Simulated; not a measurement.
Nudged elastic band run: CH₁₀N₂SSi₂

input.yaml

```yaml
crystal:
  periodic: [false, false, false]
  atoms:
    - { symbol: C, position_ang: [-1.348612, -1.66929, -0.890825] }
    - { symbol: Si, position_ang: [-0.494672, -1.908854, 0.769891] }
    - { symbol: S, position_ang: [-0.23866, -0.046672, 1.796264] }
    - { symbol: Si, position_ang: [0.918829, 0.963148, 0.307024] }
    - { symbol: "N", position_ang: [1.463438, 2.598378, 0.827568] }
    - { symbol: "N", position_ang: [-0.069134, 1.072637, -1.200181] }
    - { symbol: H, position_ang: [-2.44083, -1.583799, -0.773433] }
    - { symbol: H, position_ang: [-1.140343, -2.509352, -1.57341] }
    - { symbol: H, position_ang: [-0.961249, -0.719943, -1.335243] }
    - { symbol: H, position_ang: [0.804587, -2.543857, 0.556356] }
    - { symbol: H, position_ang: [-1.263429, -2.763776, 1.666043] }
    - { symbol: H, position_ang: [2.13098, 0.243988, -0.079968] }
    - { symbol: H, position_ang: [0.693025, 3.047573, 1.40779] }
    - { symbol: H, position_ang: [2.23417, 2.465806, 1.548942] }
    - { symbol: H, position_ang: [0.53087, 1.546222, -1.939065] }
    - { symbol: H, position_ang: [-0.841868, 1.785088, -1.043354] }
basis:
  gaussian: { orbitals: STO-3G }
hamiltonian:
  xc: pbe
neb:
  order_check: false
  images: 7
  f_tol: 0.05
  max_iterations: 31
  final_atoms:
    - { symbol: C, position_ang: [-1.47713661, -2.26359257, -0.91440992] }
    - { symbol: Si, position_ang: [-0.63583554, -1.97961916, 0.75608931] }
    - { symbol: S, position_ang: [-0.36824969, 0.06396989, 1.24178891] }
    - { symbol: Si, position_ang: [1.04753119, 0.58794604, -0.35219628] }
    - { symbol: "N", position_ang: [1.92189549, 1.92605536, 0.7789445] }
    - { symbol: "N", position_ang: [0.14796266, 2.30044202, -0.69588329] }
    - { symbol: H, position_ang: [-2.47641051, -1.79866455, -0.95130537] }
    - { symbol: H, position_ang: [-1.60250142, -3.34220753, -1.11018764] }
    - { symbol: H, position_ang: [-0.88064745, -1.841371, -1.74088694] }
    - { symbol: H, position_ang: [0.62243749, -2.72485092, 0.73443988] }
    - { symbol: H, position_ang: [-1.46975966, -2.58542874, 1.78828491] }
    - { symbol: H, position_ang: [2.94776345, 2.11418068, 0.60599231] }
    - { symbol: H, position_ang: [1.03741126, 2.62459783, 0.15734883] }
    - { symbol: H, position_ang: [1.82089695, 1.8119622, 1.82626432] }
    - { symbol: H, position_ang: [0.20799779, 2.69943055, -1.67289923] }
    - { symbol: H, position_ang: [-0.86625339, 2.38444691, -0.40698528] }
  initial_path:
    images:
      - { positions_ang: [[-1.348612, -1.66929, -0.890825], [-0.494672, -1.908854, 0.769891], [-0.23866, -0.046672, 1.796264], [0.918829, 0.963148, 0.307024], [1.463438, 2.598378, 0.827568], [-0.069134, 1.072637, -1.200181], [-2.44083, -1.583799, -0.773433], [-1.140343, -2.509352, -1.57341], [-0.961249, -0.719943, -1.335243], [0.804587, -2.543857, 0.556356], [-1.263429, -2.763776, 1.666043], [2.13098, 0.243988, -0.079968], [0.693025, 3.047573, 1.40779], [2.23417, 2.465806, 1.548942], [0.53087, 1.546222, -1.939065], [-0.841868, 1.785088, -1.043354]] }
      - { positions_ang: [[-1.38884015, -1.75339306, -0.87641491], [-0.50543515, -1.90556266, 0.74846765], [-0.30036467, -0.01003585, 1.70932037], [0.96009869, 0.92254994, 0.26694613], [1.46532135, 2.51618076, 0.8130284], [0.00908459, 1.15842382, -1.20252634], [-2.46357462, -1.57615, -0.74775319], [-1.26395707, -2.6258584, -1.47951291], [-0.99589252, -0.88365201, -1.40709511], [0.81369845, -2.51003621, 0.53860773], [-1.23937342, -2.75803582, 1.68732628], [2.14662157, 0.55702281, -0.06479858], [0.67359803, 2.95452368, 1.37336932], [2.20920938, 2.37936531, 1.54453247], [0.62058884, 1.6726482, -1.85832829], [-0.76368129, 1.83930649, -1.00077002]] }
      - { positions_ang: [[-1.42906829, -1.83749612, -0.86200481], [-0.5161983, -1.90227131, 0.7270443], [-0.36206934, 0.0266003, 1.62237673], [1.00136838, 0.88195189, 0.22686827], [1.4672047, 2.43398351, 0.7984888], [0.08730317, 1.24421063, -1.20487168], [-2.48631924, -1.56850099, -0.72207338], [-1.38757114, -2.7423648, -1.38561582], [-1.03053604, -1.04736103, -1.47894722], [0.82280989, -2.47621543, 0.52085945], [-1.21531785, -2.75229564, 1.70860955], [2.16226314, 0.87005763, -0.04962915], [0.65417105, 2.86147436, 1.33894864], [2.18424876, 2.29292462, 1.54012293], [0.71030767, 1.79907441, -1.77759157], [-0.68549457, 1.89352497, -0.95818603]] }
      - { positions_ang: [[-1.46929644, -1.92159919, -0.84759472], [-0.52696145, -1.89897997, 0.70562095], [-0.42377401, 0.06323646, 1.5354331], [1.04263807, 0.84135383, 0.1867904], [1.46908805, 2.35178627, 0.78394921], [0.16552176, 1.32999745, -1.20721702], [-2.50906386, -1.56085199, -0.69639356], [-1.51118521, -2.8588712, -1.29171873], [-1.06517957, -1.21107004, -1.55079933], [0.83192134, -2.44239464, 0.50311118], [-1.19126227, -2.74655546, 1.72989283], [2.17790471, 1.18309244, -0.03445973], [0.63474408, 2.76842504, 1.30452795], [2.15928814, 2.20648393, 1.5357134], [0.80002651, 1.92550061, -1.69685486], [-0.60730786, 1.94774346, -0.91560205]] }
      - { positions_ang: [[-1.50952459, -2.00570225, -0.83318462], [-0.5377246, -1.89568863, 0.68419759], [-0.48547867, 0.09987261, 1.44848946], [1.08390776, 0.80075577, 0.14671253], [1.47097141, 2.26958903, 0.76940961], [0.24374034, 1.41578427, -1.20956236], [-2.53180848, -1.55320298, -0.67071375], [-1.63479929, -2.9753776, -1.19782164], [-1.09982309, -1.37477906, -1.62265144], [0.84103278, -2.40857385, 0.4853629], [-1.16720669, -2.74081528, 1.7511761], [2.19354629, 1.49612725, -0.01929031], [0.61531711, 2.67537572, 1.27010727], [2.13432752, 2.12004325, 1.53130386], [0.88974534, 2.05192681, -1.61611814], [-0.52912115, 2.00196194, -0.87301806]] }
      - { positions_ang: [[-1.50142759, -2.07017483, -0.85349095], [-0.56225233, -1.91667126, 0.70217052], [-0.45617143, 0.09089693, 1.39681433], [1.07481362, 0.74755334, 0.02198533], [1.58370243, 2.18370561, 0.77179333], [0.21979592, 1.63694871, -1.0811426], [-2.51795899, -1.61456838, -0.74086166], [-1.62672482, -3.06708508, -1.17591314], [-1.04502918, -1.49142704, -1.65221032], [0.78638396, -2.48764312, 0.54763215], [-1.24284494, -2.70196865, 1.7604533], [2.38210058, 1.65064061, 0.13703035], [0.72084065, 2.66268125, 0.99191766], [2.05596988, 2.04302298, 1.60504398], [0.71930845, 2.21380275, -1.63031342], [-0.61340421, 2.09758318, -0.75650987]] }
      - { positions_ang: [[-1.4933306, -2.13464741, -0.87379727], [-0.58678007, -1.9376539, 0.72014345], [-0.42686418, 0.08192125, 1.34513919], [1.06571948, 0.69435091, -0.10274188], [1.69643345, 2.09782219, 0.77417705], [0.1958515, 1.85811315, -0.95272283], [-2.50410949, -1.67593377, -0.81100956], [-1.61865035, -3.15879256, -1.15400464], [-0.99023527, -1.60807503, -1.68176919], [0.73173513, -2.56671239, 0.60990139], [-1.31848318, -2.66312201, 1.7697305], [2.57065487, 1.80515396, 0.293351], [0.82636419, 2.64998678, 0.71372805], [1.97761224, 1.96600272, 1.67878409], [0.54887156, 2.37567868, -1.64450869], [-0.69768727, 2.19320442, -0.64000167]] }
      - { positions_ang: [[-1.4852336, -2.19911999, -0.8941036], [-0.6113078, -1.95863653, 0.73811638], [-0.39755694, 0.07294557, 1.29346405], [1.05662533, 0.64114847, -0.22746908], [1.80916447, 2.01193877, 0.77656078], [0.17190708, 2.07927758, -0.82430306], [-2.49026, -1.73729916, -0.88115746], [-1.61057589, -3.25050005, -1.13209614], [-0.93544136, -1.72472301, -1.71132807], [0.67708631, -2.64578165, 0.67217063], [-1.39412142, -2.62427537, 1.7790077], [2.75920916, 1.95966732, 0.44967165], [0.93188772, 2.6372923, 0.43553844], [1.89925459, 1.88898246, 1.7525242], [0.37843467, 2.53755462, -1.65870396], [-0.78197033, 2.28882567, -0.52349347]] }
      - { positions_ang: [[-1.47713661, -2.26359257, -0.91440992], [-0.63583554, -1.97961916, 0.75608931], [-0.36824969, 0.06396989, 1.24178891], [1.04753119, 0.58794604, -0.35219628], [1.92189549, 1.92605536, 0.7789445], [0.14796266, 2.30044202, -0.69588329], [-2.47641051, -1.79866455, -0.95130537], [-1.60250142, -3.34220753, -1.11018764], [-0.88064745, -1.841371, -1.74088694], [0.62243749, -2.72485092, 0.73443988], [-1.46975966, -2.58542874, 1.78828491], [2.94776345, 2.11418068, 0.60599231], [1.03741126, 2.62459783, 0.15734883], [1.82089695, 1.8119622, 1.82626432], [0.20799779, 2.69943055, -1.67289923], [-0.86625339, 2.38444691, -0.40698528]] }
```

Run as:

```bash
$ dft run input.yaml --threads 1 --pin off --max-ram 2048MiB --backend cpu --events-out ev --progress --plain --runs-dir out
```

Output, in part (warnings, iteration lines, the closing report on the highest movable image, with atoms numbered from 0):

```
NEB end point (image 0): max|allowed force component| = 9.037e-3 eV/Å (the criterion of neb.relax_end_points is 1.000e-2)
NEB end point (image 8): max|allowed force component| = 1.301e-2 eV/Å (the criterion of neb.relax_end_points is 1.000e-2)
NEB iter   1: max|band force component| = 1.136e1 eV/Å  barrier→ = 6.1650 eV  barrier← = 5.4084 eV  Δτ_max = 0.1995 Å  (212 SCF iters)
NEB iter   2: max|band force component| = 3.945e0 eV/Å  barrier→ = 3.8281 eV  barrier← = 3.0714 eV  Δτ_max = 0.2000 Å  (175 SCF iters)
NEB iter   3: max|band force component| = 1.884e0 eV/Å  barrier→ = 3.0294 eV  barrier← = 2.2727 eV  Δτ_max = 0.2000 Å  (178 SCF iters)
NEB iter   4: max|band force component| = 1.066e0 eV/Å  barrier→ = 2.7531 eV  barrier← = 1.9965 eV  Δτ_max = 0.1988 Å  (178 SCF iters)
NEB iter   5: max|band force component| = 6.051e-1 eV/Å  barrier→ = 2.7965 eV  barrier← = 2.0398 eV  Δτ_max = 0.1837 Å  (177 SCF iters)
NEB iter   6: max|band force component| = 5.017e-1 eV/Å  barrier→ = 2.8784 eV  barrier← = 2.1218 eV  Δτ_max = 0.1539 Å  (179 SCF iters)
NEB iter   7: max|band force component| = 1.037e0 eV/Å  barrier→ = 3.1114 eV  barrier← = 2.3547 eV  CI = image 4  Δτ_max = 0.1999 Å  (182 SCF iters)
NEB iter   8: max|band force component| = 8.310e-1 eV/Å  barrier→ = 3.2293 eV  barrier← = 2.4726 eV  CI = image 4  Δτ_max = 0.1337 Å  (178 SCF iters)
NEB iter   9: max|band force component| = 3.000e-1 eV/Å  barrier→ = 3.1457 eV  barrier← = 2.3890 eV  CI = image 4  Δτ_max = 0.1882 Å  (179 SCF iters)
NEB iter  10: max|band force component| = 1.976e-1 eV/Å  barrier→ = 3.1032 eV  barrier← = 2.3465 eV  CI = image 4  Δτ_max = 0.1606 Å  (176 SCF iters)
NEB iter  11: max|band force component| = 2.103e-1 eV/Å  barrier→ = 3.0978 eV  barrier← = 2.3412 eV  CI = image 4  Δτ_max = 0.0770 Å  (176 SCF iters)
NEB iter  12: max|band force component| = 2.214e-1 eV/Å  barrier→ = 3.0966 eV  barrier← = 2.3399 eV  CI = image 4  Δτ_max = 0.0382 Å  (179 SCF iters)
NEB iter  13: max|band force component| = 9.824e-2 eV/Å  barrier→ = 3.0898 eV  barrier← = 2.3331 eV  CI = image 4  Δτ_max = 0.0172 Å  (171 SCF iters)
NEB iter  14: max|band force component| = 4.414e-2 eV/Å  barrier→ = 3.0891 eV  barrier← = 2.3324 eV  CI = image 4  Δτ_max = 0.0000 Å  (353 SCF iters)
Total energy: -30395.46888885 eV, -1117.0128788765 hartree
Atom 0 at    -1.489106    -2.049415    -0.923637 Å, force     0.000012    -0.006220    -0.003078 eV/Å
Atom 1 at    -0.597131    -1.978037     0.739718 Å, force    -0.010252    -0.000855     0.008817 eV/Å
Atom 2 at    -0.449532    -0.009723     1.530561 Å, force     0.015013     0.002488     0.009584 eV/Å
Atom 3 at     0.988935     0.774735     0.101567 Å, force    -0.019362     0.009008     0.004101 eV/Å
Atom 4 at     1.737329     2.321241     0.993922 Å, force     0.010516    -0.000962     0.005072 eV/Å
Atom 5 at    -0.050295     1.459779    -1.153939 Å, force     0.005384    -0.003333    -0.013409 eV/Å
Atom 6 at    -2.537490    -1.720846    -0.830667 Å, force     0.003306    -0.002960     0.001835 eV/Å
Atom 7 at    -1.492632    -3.078475    -1.321801 Å, force     0.003761     0.002879    -0.005105 eV/Å
Atom 8 at    -1.001445    -1.396554    -1.667546 Å, force     0.001703     0.009038    -0.000874 eV/Å
Atom 9 at     0.715457    -2.599532     0.574281 Å, force    -0.002005    -0.003317     0.001456 eV/Å
Atom 10 at    -1.343831    -2.778230     1.703257 Å, force     0.000216     0.001499    -0.003687 eV/Å
Atom 11 at     2.445887     1.454505     0.118366 Å, force    -0.004405     0.004650    -0.000417 eV/Å
Atom 12 at     1.451148     3.341894     0.888199 Å, force    -0.003184    -0.013139    -0.010169 eV/Å
Atom 13 at     2.091811     2.192678     1.983300 Å, force    -0.001514     0.000296     0.004372 eV/Å
Atom 14 at     0.426496     2.080504    -1.855242 Å, force    -0.002310     0.004003    -0.006490 eV/Å
Atom 15 at    -0.918502     1.962776    -0.835942 Å, force     0.003120    -0.003073     0.007993 eV/Å
Dipole moment:     0.265579     0.463176     0.056468 e Å
```

It converged. Neighbouring images differ by up to 1.9 eV, so the band resolves the path poorly. A vibrational analysis at the climbing image gives one clearly imaginary mode, 1221i cm⁻¹, and a faint second one (40i cm⁻¹) that may be numerical noise or a soft torsion: probably a first-order saddle point. The orbitals stay closed-shell, which can raise the energy where a bond breaks towards radicals; this wasn't checked here. Limits of this set-up: minimal basis.

Final band (atoms are numbered from 1 in the order of the input):

```tsv
image	path coordinate (Å)	energy (kcal/mol)	Si4–H12 (Å)	N5–H12 (Å)
0	0.00	0.0	1.46	2.61
1	0.75	1.0	1.46	2.60
2	1.51	3.7	1.46	2.52
3	2.26	28.4	1.46	2.09
4	3.02	71.2	1.61	1.42
5	3.86	40.5	2.38	1.06
6	4.71	30.0	2.59	1.06
7	5.56	17.9	2.60	1.06
8	6.41	17.4	2.62	1.06
```

Run time: 6.4 min on 1 thread of Arm Neoverse V2, on a shared host, peak memory 0.11 GiB.
